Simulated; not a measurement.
Reactions of C2H10B2Si (`CBB(C)[SiH3]`).

Computed with an electronic-structure code on PBE0-D4/def2-TZVP structures; ΔE is electronic, products minus reactants. CBS: MP2 limit from def2 TZ/QZ plus the TZ coupled-cluster correction, frozen cores. This one scheme is used for every species. Functionals use def2-TZVPP. B3LYP here is the variant with VWN-RPA as its local correlation; programs differ in this. Elements past krypton have def2 core potentials. For As, Ge, I outer-core shells are correlated without core-valence functions, which leaves a few kJ/mol of doubt a bond. Scalar relativity is left out up to krypton. Each species was taken in one conformer, which may not be the lowest.

```json
{"reaction": "`CBB(C)[SiH3]` + `BNC` → `BN(C)BC` + `CB[SiH3]`", "B3LYP-D4 (kJ/mol)": "-89", "B2PLYP (kJ/mol)": "-95", "CCSD/CBS(def2) (kJ/mol)": "-99", "CCSD(T)/CBS(def2) (kJ/mol)": "-97"}
{"reaction": "`CBB(C)[SiH3]` + `NBN` → `CBNBN` + `CB[SiH3]`", "B3LYP-D4 (kJ/mol)": "-122", "B2PLYP (kJ/mol)": "-129", "CCSD/CBS(def2) (kJ/mol)": "-128", "CCSD(T)/CBS(def2) (kJ/mol)": "-127"}
{"reaction": "`CBB(C)[SiH3]` + `C=C[SiH](O)O` → `O[SiH](O)/C=C/[SiH3]` + `CBBC`", "B3LYP-D4 (kJ/mol)": "1", "B2PLYP (kJ/mol)": "-3", "CCSD/CBS(def2) (kJ/mol)": "-3", "CCSD(T)/CBS(def2) (kJ/mol)": "-1"}
{"reaction": "`CBB(C)[SiH3]` + `C=N` → `C=NBC` + `CB[SiH3]`", "B3LYP-D4 (kJ/mol)": "-118", "B2PLYP (kJ/mol)": "-120", "CCSD/CBS(def2) (kJ/mol)": "-110", "CCSD(T)/CBS(def2) (kJ/mol)": "-110"}
{"reaction": "`CBB(C)[SiH3]` + H₂S → `CBS` + `CB[SiH3]`", "B3LYP-D4 (kJ/mol)": "-93", "B2PLYP (kJ/mol)": "-101", "CCSD/CBS(def2) (kJ/mol)": "-98", "CCSD(T)/CBS(def2) (kJ/mol)": "-98"}
{"reaction": "`CBB(C)[SiH3]` + `CCI` → `CC([SiH3])I` + `CBBC`", "B3LYP-D4 (kJ/mol)": "5", "B2PLYP (kJ/mol)": "1", "CCSD/CBS(def2) (kJ/mol)": "-3", "CCSD(T)/CBS(def2) (kJ/mol)": "-2"}
{"reaction": "`CBB(C)[SiH3]` + GeH₄ → `C[BH][GeH3]` + `CB[SiH3]`", "B3LYP-D4 (kJ/mol)": "16", "B2PLYP (kJ/mol)": "10", "CCSD/CBS(def2) (kJ/mol)": "5", "CCSD(T)/CBS(def2) (kJ/mol)": "7"}
{"reaction": "`CBB(C)[SiH3]` + `F[CH2][AlH][SiH3]` → `F[CH2][Al]([SiH3])[SiH3]` + `CBBC`", "B3LYP-D4 (kJ/mol)": "-14", "B2PLYP (kJ/mol)": "-17", "CCSD/CBS(def2) (kJ/mol)": "-18", "CCSD(T)/CBS(def2) (kJ/mol)": "-17"}
{"reaction": "`CBB(C)[SiH3]` + `O[AsH2]` → `[SiH3]O[AsH2]` + `CBBC`", "B3LYP-D4 (kJ/mol)": "-98", "B2PLYP (kJ/mol)": "-105", "CCSD/CBS(def2) (kJ/mol)": "-104", "CCSD(T)/CBS(def2) (kJ/mol)": "-99"}
{"reaction": "`CBB(C)[SiH3]` + `NC(O)=S` → `OC(=S)N[SiH3]` + `CBBC`", "B3LYP-D4 (kJ/mol)": "-57", "B2PLYP (kJ/mol)": "-62", "CCSD/CBS(def2) (kJ/mol)": "-64", "CCSD(T)/CBS(def2) (kJ/mol)": "-63"}
```

Largest T1 diagnostic: 0.016, for `NC(O)=S`.

Wall-clock times of runs on species here (3 to 15 atoms): PBE0-D4/def2-TZVPP single point (23 runs), 0.25 to 29 s each on 2 to 4 threads, plus one NVIDIA H100 GPU for one of the runs; B3LYP-D4/def2-TZVPP single point (23 runs), 0.25 to 23 s each on 2 to 4 threads, plus one NVIDIA H100 GPU for one of the runs; PBE0-D4/def2-TZVP relaxation (23 runs), 0.6 s to 3 min each on 2 to 4 threads, plus one NVIDIA H100 GPU for one of the runs; CCSD(T)/def2-TZVPP single point (23 runs), 0.3 s to 17 min each on 2 to 4 threads, plus one NVIDIA H100 GPU for one of the runs; PBE0-D4/def2-TZVP vibrational analysis (17 runs), 2.9 s to 2.8 min each on 2 to 4 threads. They ran on various AMD EPYC, Arm Neoverse and Intel Xeon processors (where recorded). Some hosts and some GPUs were shared, so the times are rough. The program was a development build.
